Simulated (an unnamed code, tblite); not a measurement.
Isomers of ReC₆⁻ (singlet), found by a short tight-binding search and relaxed with B3LYP-D4/def2-SVPD in the unnamed code.

In the def2 sets Re takes a core potential; there is no spin–orbit coupling. The xTB rows come from tblite.

Run but left out: HF/def2-SVPD, HF/def2-TZVPD, MP2/def2-SVPD, MP2/def2-TZVPD, CCSD/def2-SVPD, CCSD(T)/def2-SVPD (A: restricted singlet, unstable towards broken spin symmetry).

A further structure is left out (an occupied level 0.01 to 0.12 eV above an empty one); at PBE0-D4/def2-TZVPD its energy lies 1.84 eV above the lowest shown.

A: The restricted singlet is unstable towards broken spin symmetry in Hartree–Fock (as tested in another run); at LDA (SPW92)/def2-TZVPD, PBE-D4/def2-TZVPD, r2SCAN-D4/def2-TZVPD, PBE0-D4/def2-TZVPD and others this wasn't settled. B: The restricted singlet is unstable towards broken spin symmetry in Hartree–Fock (as tested in another run); at LDA (SPW92)/def2-TZVPD, PBE-D4/def2-TZVPD, r2SCAN-D4/def2-TZVPD, PBE0-D4/def2-TZVPD and others this wasn't settled.

Other spin states weren't relaxed.

A:

| atom | x (Å) | y (Å) | z (Å) |
| --- | --- | --- | --- |
| Re1 | -0.556 | -0.642 | -1.762 |
| C2 | 1.243 | -0.487 | 0.141 |
| C3 | -0.163 | 0.688 | 1.218 |
| C4 | -1.394 | 0.357 | -0.529 |
| C5 | 1.127 | -1.044 | -1.071 |
| C6 | 1.067 | 0.159 | 1.263 |
| C7 | -1.325 | 0.970 | 0.741 |

B:

Cartesian coordinates in Å:
```
Re 0.685 1.288 0.717
C -0.824 0.325 1.218
C -0.348 -0.305 -1.530
C 0.314 0.815 -1.146
C -0.018 -0.842 -0.205
C 1.390 -0.401 0.256
C -1.199 -0.879 0.690
```

Estimate which lies lowest at each level, and how far above it the others are (kcal/mol).


```json
{"level": "GFN1-xTB", "A": "0.0", "B": "65.7"}
{"level": "GFN2-xTB", "A": "0.0", "B": "75.8"}
{"level": "LDA (SPW92)/def2-TZVPD", "A": "0.0", "B": "70.5"}
{"level": "PBE-D4/def2-TZVPD", "A": "0.0", "B": "69.7"}
{"level": "r2SCAN-D4/def2-TZVPD", "A": "0.0", "B": "72.2"}
{"level": "PBE0-D4/def2-TZVPD", "A": "0.0", "B": "73.7"}
{"level": "r2SCAN0-D4/def2-TZVPD", "A": "0.0", "B": "75.4"}
```
Point groups (tolerance 0.1 Å): A Cs, B not assigned. Lower isomers may exist.

Cost: timed runs behind this (inputs of 7 atoms), wall time on Arm Neoverse N1. Of these: PBE-D4/def2-TZVPD single point in the unnamed code (2 runs), 7 s each on 4 threads; PBE0-D4/def2-TZVPD single point in the unnamed code (2 runs), 8.5 to 11 s each on 4 threads; r2SCAN-D4/def2-TZVPD single point in the unnamed code (2 runs), 12 s each on 4 threads; r2SCAN0-D4/def2-TZVPD single point in the unnamed code (2 runs), 14 to 16 s each on 4 threads. The hosts were shared, so the times are rough. The unnamed code was a development build.
